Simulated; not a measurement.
Consider the ligand exchange at the Al–C bond: `C=[CH][AlH][Cl]` + `BCO` → `BC[O][AlH][Cl]` + ethylene.

Calculated with an electronic-structure code (gas phase, PBE0-D4/def2-TZVP geometries, no zero-point term in ΔE). CBS: MP2 limit from def2 TZ/QZ plus the TZ coupled-cluster correction, frozen cores. This one scheme is used for every species. DFT in def2-TZVPP. B3LYP here is the variant with VWN-RPA as its local correlation; programs differ in this. Each species was taken in one conformer, which may not be the lowest. Close contacts that the SMILES don't draw, and that count in the energies: O···B 1.68 Å in `BCO`.

`C=[CH][AlH][Cl]`:

Z-matrix (Å, degrees):
```
C
C 1 1.335
H 1 1.088 2 121.8
H 1 1.088 2 122.6 3 180.0
Al 2 1.929 1 121.5 3 0.1
H 2 1.090 1 117.1 3 -180.0
Cl 5 2.104 2 116.6 1 -0.2
H 5 1.576 2 125.7 1 179.8
```

`BCO`:

Z-matrix (Å, degrees):
```
B
O 1 1.676
C 1 1.551 2 55.2
H 1 1.199 2 109.7 3 -111.5
H 1 1.194 2 109.5 3 113.5
H 2 0.963 1 108.4 3 101.3
H 3 1.085 1 122.4 2 96.4
H 3 1.086 1 122.7 2 -100.9
```

`BC[O][AlH][Cl]`:

```xyz
10

B     0.775   -1.390    0.041
C    -0.175   -0.508    0.886
O    -1.015    0.400    0.216
Al   -0.750    1.633   -0.886
Cl    1.228    2.201   -1.298
H     0.789   -1.337   -1.155
H     1.493   -2.159    0.612
H     0.420    0.003    1.663
H    -0.803   -1.203    1.472
H    -1.962    2.362   -1.552
```

`C=C`:

Cartesian coordinates in Å:
```
C -0.478 0.185 -0.418
C 0.478 -0.185 0.418
H -1.527 0.101 -0.156
H -0.253 0.588 -1.399
H 1.527 -0.101 0.156
H 0.253 -0.588 1.399
```

(1) Is it downhill or uphill in electronic energy at CCSD(T)/CBS, and by how much? (An estimate is asked.)

(2) What do these levels give: PBE-D4, B3LYP-D4, ωB97X-V, r2SCAN, PBE0, B3LYP, MP2/def2-TZVPP, CCSD(T)/def2-TZVPP, MP2/def2-QZVPP, SCS-MP2/def2-QZVPP, HF/CBS(def2), CCSD/CBS(def2)? (An estimate is asked.)

Largest T1 diagnostic among the species: 0.012.

## Answers

(1) The calculation gave: Downhill: ΔE = -1.33 eV.

(2) Computed: PBE-D4 -1.17, B3LYP-D4 -1.43, ωB97X-V -1.33, r2SCAN -1.30, PBE0 -1.22, B3LYP -1.41, MP2/def2-TZVPP -1.27, CCSD(T)/def2-TZVPP -1.29, MP2/def2-QZVPP -1.30, SCS-MP2/def2-QZVPP -1.36, HF/CBS(def2) -1.73, CCSD/CBS(def2) -1.40 eV.

In def2-TZVPP, CCSD(T) changes the Hartree–Fock value by +0.41 eV (the triples alone add +0.07 eV) and MP2 changes it by +0.43 eV. From PBE to PBE0 (25 % exact exchange), in def2-TZVPP and without D4, ΔE moves by −0.06 eV.

Wall times of runs on species here (6 to 10 atoms): PBE-D4/def2-TZVPP single point (4 runs), 0.65 to 3.8 s each on 2 to 4 threads; B3LYP-D4/def2-TZVPP single point (4 runs), 0.85 to 5.5 s each on 2 to 4 threads; wB97X-V/def2-TZVPP single point (4 runs), 1.5 to 8.5 s each on 2 to 4 threads; MP2/def2-QZVPP single point (3 runs), 10 to 20 s each on 2 to 4 threads; PBE0-D4/def2-TZVP relaxation (4 runs), 2.9 to 45 s each on 2 to 4 threads; PBE0-D4/def2-TZVP vibrational analysis (3 runs), 12 s to 2.1 min each on 2 threads. They ran on various AMD EPYC and Arm Neoverse processors (where recorded). Some hosts were shared with other jobs. The program was a development build.
